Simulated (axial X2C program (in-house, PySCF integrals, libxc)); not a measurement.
# BkP: from the spin-free to the two-component result

Computed with an axial X2C code built on PySCF integrals. Spin-free means the one-electron spin-free X2C Hamiltonian; two-component (2c) means X2C with spin–orbit coupling and atomic mean-field two-electron Coulomb and Gaunt terms, so the difference of the two also holds small scalar two-electron terms. Basis: Bk dyall-cv3z [15s17p11d8f4g], P dyall-v3z [8s7p2d1f] (cores contracted in-house); Gaussian nuclei, density fitting, unrestricted open shells. Masses: Bk 247.070 u, P 30.974 u.

Spin-free state: M_S = 3, Λ = 2 (beyond evenly filled blocks: σα, π+α, π-α, δ+α, δ+β, δ-α, φ+α, φ-α); fragments Bk + P.

```csv
level,Re (Å),ωe (cm⁻¹),De (eV),μ (D)
PBEsol,2.337,386.1,2.639,-6.00
TPSS,2.346,387.7,2.272,-6.36
```

Dipoles are positive if P is the positive end.

Two-component determinant lowest at the distance of the search:

Ω = 6 (⟨Sz⟩ = 2.80, ⟨Lz⟩ = 3.20 at PBEsol); fragments Bk + P.

```
 level  Re (Å)  ωe (cm⁻¹)  μ (D)
PBEsol   2.348      387.3  -6.02
  TPSS   2.364      383.2  -6.35
```

Problem. From the two tables, how do the constants change at the PBEsol level (2c against spin-free)?

Solution. At the PBEsol level Re rises by 0.011 Å and ωe rises by 1.2 cm⁻¹. The two determinants differ in configuration, so these shifts compare two states and are not the spin–orbit effect on one state.

The state is one determinant whose occupation by symmetry is held fixed; it was picked as the lowest of a PBE0 search that is not exhaustive. De is counted from the lowest determinant-based energies of the atoms at the same level, without counterpoise correction. De is not given where an atomic determinant may have missed its ground term or J level, or where the truncated virtual space spoils (T). Density functionals use the spin component along the axis (collinear). Other states lie close and PBE0, whose exact exchange favours high spin, may order them wrongly; the determinant shown need not be the ground state. The nearest other spin-free determinant of the search, M_S = 4, Λ = 3, lies 0.40 eV up at the distance of the search. Without a current term, density functionals place determinants with orbital angular momentum somewhat too high. With several unpaired electrons one determinant need not be a pure state. Open-shell Ω = 0 determinants with evenly filled partner blocks cannot be reached by this program, so the Ω shown need not be the lowest component. At some level and bond length an empty orbital lies below a filled one. The stretched end of a curve changes character and is left out.

Run times: 4 timed runs behind this (inputs of 2 atoms) needed 17 to 43 s of wall time each, on 2 threads of Arm Neoverse V2. The hosts were shared, so the times are rough.
